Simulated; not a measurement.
CH6O2Si2 (`O[SiH]1OC[SiH2]1`). Total charge 0; spin multiplicity 1.

```tsv
atom	x (Å)	y (Å)	z (Å)
O1	-1.064	-0.419	-2.077
Si2	-0.550	-0.847	-0.578
O3	-1.168	0.079	0.662
C4	-0.089	0.909	1.153
Si5	1.393	0.177	0.166
H6	-1.798	-0.904	-2.456
H7	-0.915	-2.276	-0.367
H8	-0.301	1.959	0.933
H9	-0.013	0.794	2.238
H10	2.344	-0.604	1.003
H11	2.161	1.133	-0.677
```

**Question.** List the harmonic frequencies (cm⁻¹, unscaled) at PBE0-D4/def2-TZVP. (An estimate is asked.)

**Answer.** The program gave: 75, 148, 240, 286, 404, 433, 466, 543, 649, 698, 730, 779, 825, 839, 877, 931, 967, 1017, 1205, 1261, 1475, 2198, 2213, 2225, 3053, 3105, 3918.

**Question.** Is this a minimum?

**Answer.** Yes, all 27 modes are real.

**Question.** Give the ideal-gas thermochemistry at 298.15 K and 1 bar (rigid rotor, harmonic oscillator; point group C1, symmetry number 1).

**Answer.** Zero-point energy 188.8 kJ/mol; H(298) − E = 209.7 kJ/mol; entropy 343.2 J/(mol·K), of which translation 167.0, rotation 112.5, vibration 63.7; G(298) − E = 107.3 kJ/mol. Modes under 100 cm⁻¹ are hindered rotations or soft bends, so the harmonic entropy is rough.

**Question.** Rotational constants (cm⁻¹)?

**Answer.** 0.1719, 0.08591, 0.06711.

Wall times of runs on this molecule (11 atoms): PBE0-D4/def2-TZVP relaxation, 17 s; PBE0-D4/def2-TZVP vibrational analysis, 85 s. They ran on 4 threads of Intel Xeon 6975P-C. The hosts were shared with other jobs. The program was a development build.
